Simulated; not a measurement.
`B[SiH2][SiH2]CF` + `OBF` → `B[SiH2]BO` + `FC[SiH2]F`  (redistribution)

Isolated molecules relaxed with PBE0-D4/def2-TZVP; ΔE leaves out vibrations. CCSD(T)/CBS is the MP2 limit (def2-TZVPP, def2-QZVPP) plus CCSD(T) − MP2 in def2-TZVPP, frozen cores. This one scheme is used for every species. Functionals use def2-TZVPP. B3LYP here is the variant with VWN-RPA as its local correlation; programs differ in this. Each species was taken in one conformer, which may not be the lowest. Close contacts that the SMILES don't draw, and that count in the energies: F···B 1.84 Å in `B[SiH2][SiH2]CF`.

CCSD(T)/CBS gives +14.2 kcal/mol.

Problem. Another level gave +16.1 kcal/mol. Which?
A. B3LYP-D4/def2-TZVPP
B. SCS-MP2/def2-TZVPP
C. PBE-D4/def2-TZVPP
D. ωB97M-V/def2-TZVPP

Solution. D. ωB97M-V 16.1, PBE-D4 18.0, SCS-MP2/def2-TZVPP 12.9, B3LYP-D4 14.6 kcal/mol.

Largest T1 diagnostic among the species: 0.016.

In def2-TZVPP, CCSD(T) changes the Hartree–Fock value by +8.8 kcal/mol (the triples alone add +1.7 kcal/mol) and MP2 changes it by +9.1 kcal/mol. The D4 term adds +2.4 kcal/mol with B3LYP and +1.3 kcal/mol with PBE0; it sums over pairs of atoms, weighted by their polarisabilities, and B3LYP, whose exchange is more repulsive, gets the larger term.

CCSD(T)/CBS has its own doubt, a few kJ/mol and more with outer-core shells, so smaller differences from it don't rank the levels.

Wall-clock times of runs on species here (5 to 13 atoms): PBE-D4/def2-TZVPP single point (4 runs), 2 to 2.8 s each on 2 to 4 threads; PBE0-D4/def2-TZVP vibrational analysis (3 runs), 33 s to 1.7 min each on 2 threads. They ran on various Arm Neoverse and Intel Xeon processors (where recorded). Some hosts were shared with other jobs. The program was a development build.
